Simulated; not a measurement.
One elementary step

Start structure (CH$_{8}$AlNO$_{3}$, closed shell), relaxed at PBE0-D4/def2-TZVP:

```xyz
14
angstrom
Al -0.2615 -0.8709 -0.5650
O 0.4948 -1.1785 -2.0821
O 0.2859 -1.8042 0.7777
O -1.9190 -0.3981 -0.5696
H 1.5622 0.8284 -0.2856
N 0.5614 0.9039 -0.1317
C 0.2753 1.3608 1.2375
H -0.0281 -1.3139 -2.8691
H 0.8100 -2.5880 0.6262
H -2.5682 -0.8861 -0.0680
H 0.2151 1.5750 -0.8106
H -0.8045 1.4511 1.3480
H 0.7481 2.3196 1.4594
H 0.6286 0.6009 1.9330
```

The step: AlH₃O₃ ([OH][Al]([OH])[OH]) + CH₅N ([CH3][NH2]) → CH₆AlNO₂ ([CH3][NH][Al]([OH])[OH]) + H₂O (still joined by a long Al–O bond); bonds formed: O2–H5; dative contacts that become bonds: Al1–N6; bonds broken: H5–N6; bonds weakened to dative contacts: Al1–O2. Program: an electronic-structure code. Basis: def2-TZVPP and def2-QZVPP. Cores are frozen in the correlated methods. Extrapolation: Hartree–Fock as exp(−7.88 √X), correlation as X^−2.97. Energies below are by CCSD(T) at an estimated basis limit (MP2 extrapolated from triple and quadruple zeta, plus CCSD(T) − MP2 in triple zeta).

(1) What are the electronic barrier and the energy of the step, from the start structure to the end structure? (An estimate is asked for; the value comes from the calculation.)

T1 diagnostic: at most 0.012.

Results:

(1) By the calculation: Barrier 29.99 kcal/mol; step energy 26.24 kcal/mol (uphill); reverse barrier, their difference, 3.75 kcal/mol. Barrier and step energy count from the start structure, the reverse barrier from the end structure.

The saddle point: One imaginary mode of 502i cm⁻¹.
```
  pair  start (Å)  saddle (Å)  end (Å)
Al1–N6       2.00        1.88     1.80
 O2–H5       2.90        1.10     0.97
Al1–O2       1.72        1.91     1.99
 H5–N6       1.02        1.52     2.51
```

Zero-point energy (harmonic, PBE0-D4): ZPE is 68.44 kcal/mol at the start and 65.76 kcal/mol at the saddle, so the barrier goes from 29.99 to 27.32 kcal/mol.

Labels in which every atom is bracketed show which atoms are joined, not bond orders.

For scale, one of the runs: CCSD(T)/def2-TZVPP, 309 basis functions, launched by `dft run in.yaml --threads 8 --pin off --events-out ev --progress --plain --max-ram 19148MiB`. Time: 5.9 min of wall clock on 8 CPU threads of an Intel Xeon; the host was shared. Peak host memory: 12 GiB.
